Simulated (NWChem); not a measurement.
Molecule: CH$_{5}$AlF$_{2}$S; SMILES of its parts S.[F][Al]([CH3])[F]

```xyz
10

Al     0.0145     0.6446     0.0895
F      1.0916     0.5774    -1.2169
F      0.7958     0.6406     1.5931
C     -1.7587     1.4160    -0.1146
H     -2.4261     1.1294     0.7242
H     -2.2376     1.0900    -1.0609
H     -1.7111     2.5251    -0.1341
S     -0.2666    -1.9325     0.1172
H      0.7764    -1.9371    -0.7636
H      0.5719    -1.8948     1.1939
```
Atoms are numbered in this order, from 1.

Program: NWChem. Pople sets run with spherical d functions. All runs use the structure optimised with PBE-D3(BJ)/def2-SVP. Atomic charges in e: unrestrained fits to the electrostatic potential beside Mulliken populations; buried atoms are poorly determined by the fit.

For level B3LYP/def2-SVP:

```
Property      Result
------------  ------
ESP Al1         1.06
Mulliken Al1    0.88
Mulliken F2    -0.42
Mulliken F3    -0.42
ESP C4         -0.58
Mulliken C4    -0.36
Mulliken S8    -0.06
```

Question: How do the values read with level Hartree-Fock/6-31G* instead?

Answer: 
- ESP Al1 = 1.28
- Mulliken Al1 = 1.39
- Mulliken F2 = -0.61
- Mulliken F3 = -0.61
- ESP C4 = -0.72
- Mulliken C4 = -0.82
- Mulliken S8 = -0.26
